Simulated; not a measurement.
Reaction (formal exchange of groups at the Al–C bond): `C[SiH2][AlH][CH2]Cl` + `BC` → `C[BH][AlH][SiH2]C` + `CCl`

Program: an electronic-structure code. Geometries: PBE0-D4/def2-TZVP. ΔE: electronic, gas phase. CBS: MP2 limit from def2 TZ/QZ plus the TZ coupled-cluster correction, frozen cores. This one scheme is used for every species. DFT in def2-TZVPP. B3LYP here is the variant with VWN-RPA as its local correlation; programs differ in this. One conformer a species, not always the lowest. Close contacts that the SMILES don't draw, and that count in the energies: Cl···Al 2.46 Å in `C[SiH2][AlH][CH2]Cl`.

```json
{"level": "PBE-D4", "ΔE (eV)": "0.38"}
{"level": "B3LYP-D4", "ΔE (eV)": "0.44"}
{"level": "ωB97M-V", "ΔE (eV)": "0.52"}
{"level": "MP2/def2-TZVPP", "ΔE (eV)": "0.54"}
{"level": "SCS-MP2/def2-TZVPP", "ΔE (eV)": "0.49"}
{"level": "CCSD(T)/def2-TZVPP", "ΔE (eV)": "0.45"}
{"level": "MP2/CBS(def2)", "ΔE (eV)": "0.55"}
{"level": "CCSD/CBS(def2)", "ΔE (eV)": "0.43"}
```

What does CCSD(T)/CBS give? (Best estimate.)

Computed: +0.46 eV. The listed levels differ from it by -0.08, -0.02, 0.06, 0.08, 0.03, -0.01, 0.09, -0.03 eV.

Largest T1 diagnostic among the species: 0.012.

In def2-TZVPP, CCSD(T) changes the Hartree–Fock value by +0.08 eV (the triples alone add +0.03 eV) and MP2 changes it by +0.17 eV. The D4 term adds +0.06 eV with B3LYP and +0.03 eV with PBE0; it sums over pairs of atoms, weighted by their polarisabilities, and B3LYP, whose exchange is more repulsive, gets the larger term.

CCSD(T)/CBS has its own doubt, a few kJ/mol and more with outer-core shells, so smaller differences from it don't rank the levels.

Wall times of runs on species here (5 to 15 atoms): PBE-D4/def2-TZVPP single point (4 runs), 1.4 to 4.2 s each; B97M-V/def2-TZVPP single point (3 runs), 3.1 to 14 s each; PBE0-D4/def2-TZVP vibrational analysis (3 runs), 16 s to 3.6 min each; CCSD(T)/def2-TZVPP single point (4 runs), 3 s to 22 min each. They ran on 2 to 4 threads of Arm Neoverse V1 or Arm Neoverse V2 (where recorded). Some hosts were shared, and the program was a development build.
